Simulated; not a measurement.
As15+, configuration [Ne] 3s1.5 3p6 4f0.5 (fractional occupations, a model configuration). Calculated with a radial shooting solver on a logarithmic mesh with Libxc functionals: Dirac Kohn-Sham, LDA (Slater exchange, Perdew-Zunger correlation), spin-unpolarised, spherical densities, finite nucleus; open shells fill j = l - 1/2 first; Fermi nuclear charge, rms radius 4.0968 fm.

Normalised radial functions P(r) = r R(r) (large component), r in bohr:

```
   r/bohr * 2p1/2 (the largest magnitude, 2.33, reaches the edge; | marks zero)
 0.004042 |*
 0.004557 |*
 0.005179 |*
 0.005839 |*
 0.006584 |*
 0.007483 | *
 0.008437 | *
 0.009513 | *
  0.01073 |  *
  0.01219 |  *
  0.01374 |   *
   0.0155 |    *
  0.01747 |     *
  0.01986 |       *
  0.02239 |        *
  0.02525 |          *
  0.02846 |            *
  0.03235 |               *
  0.03648 |                  *
  0.04113 |                     *
  0.04674 |                         *
   0.0527 |                             *
  0.05942 |                                 *
    0.067 |                                      *
  0.07614 |                                          *
  0.08585 |                                              *
   0.0968 |                                                 *
   0.1091 |                                                    *
    0.124 |                                                      *
   0.1399 |                                                      *
   0.1577 |                                                     *
   0.1792 |                                                  *
   0.2021 |                                             *
   0.2278 |                                        *
   0.2569 |                                  *
    0.292 |                           *
   0.3292 |                    *
   0.3712 |              *
   0.4185 |         *
   0.4756 |     *
   0.5363 |   *
   0.6046 | *
   0.6817 |*
   0.7748 *
   0.8736 *
    0.985 *
    1.119 *
    1.262 *
    1.423 *
    1.605 *
    1.824 *
    2.056 *
    2.318 *
    2.614 *
    2.971 *
     3.35 *
```

2p1/2: eigenvalue -1861.3 eV, 0 radial nodes, <r> = 0.174 bohr, 90 % of the charge inside 0.284 bohr.

The run behind this took 0.09 s (wall time) on one thread (processor not recorded).
